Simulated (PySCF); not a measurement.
Species: C₅H₁₁NSi₂.
Numbering: `[CH2:1]=[CH:2][SiH2:3][N:4]([SiH3:5])[C:6]1=[CH:7][CH2:8]1`

Structure used (GFN2-xTB), in Å, numbered top down from 1:
```xyz
19
C5H11NSi2 angstrom
C      2.0057   -0.9817    1.0890
C      2.3063   -0.5017   -0.1084
Si     1.1644    0.5906   -1.1350
N     -0.3805    0.7625   -0.3173
Si    -0.8458    2.0084    0.8189
C     -1.2511   -0.2665   -0.4581
C     -2.3593   -0.8868   -0.1693
C     -1.4662   -1.5502   -1.1883
H      2.6769   -1.6110    1.6544
H      1.0586   -0.7637    1.5578
H      3.2689   -0.7524   -0.5389
H      0.8977   -0.0163   -2.4400
H      1.6959    1.9483   -1.2598
H      0.2052    3.0161    0.7402
H     -2.1504    2.5218    0.4002
H     -0.9335    1.4293    2.1629
H     -3.2759   -0.9722    0.3563
H     -0.8879   -2.4305   -0.9158
H     -1.7388   -1.5348   -2.2412
```

Definitions: NICS(0) = −σiso at the ring centroid; NICS(1) = −σiso and NICS(1)zz = −σzz at ±1 Å along the ring normal z. Level: GIAO PBE0/pcSseg-1 (PySCF, non-relativistic, gas phase) on the GFN2-xTB geometry, one conformer.

Ring bond lengths (Å), with Mayer bond orders in brackets: C6–C7 1.302 (1.66), C7–C8 1.509 (0.92), C8–C6 1.492 (0.97).

Q: What do the NICS probes read (ppm)?

A: 
| ring | type | NICS(0) | NICS(1), two faces | NICS(1)zz, two faces | rms pucker (Å) | centre to ring atoms, mean (Å) |
| --- | --- | --- | --- | --- | --- | --- |
| C6–C7–C8 | 3-membered carbocycle; formal bonds 1 double, 2 single | -32.4 | -6.2 / -6.4 | -13.0 / -13.3 | 0.00 | 0.83 |

Q: What can be read from them?

A: 
- C6–C7–C8: mean NICS(1)zz -13.1 ppm, shielded. C8 has four or more neighbours, so the value isn't read as a sign of a π ring current. NICS(0) lies 26 ppm below the mean NICS(1).

Q: How shielded are the nuclei of the rings and their hydrogens (means over atoms taken as equivalent)?

A: 
```tsv
atoms	environment	σ isotropic (ppm)	principal values of the symmetric part, first atom (ppm)
C6	vinylic carbon bearing nitrogen	53.9	-84.0, 103.5, 142.3
C7	alkene CH carbon	112.8	10.2, 150.0, 178.1
C8	allylic carbon	173.7	140.0, 149.4, 231.7
H17	vinylic hydrogen	26.35	22.7, 24.7, 31.6
H18 (×2)	methylene hydrogen	30.20	25.2, 27.6, 37.8
```

On one thread, Arm Neoverse V1 (aarch64), no GPU, shared host with 32 logical CPUs at a one-minute load of 29, this took 65 s wall (with the writing of density and orbital grids) and 0.90 GiB of memory at its peak. This is the whole shielding run at PBE0/pcSseg-1, SCF included.
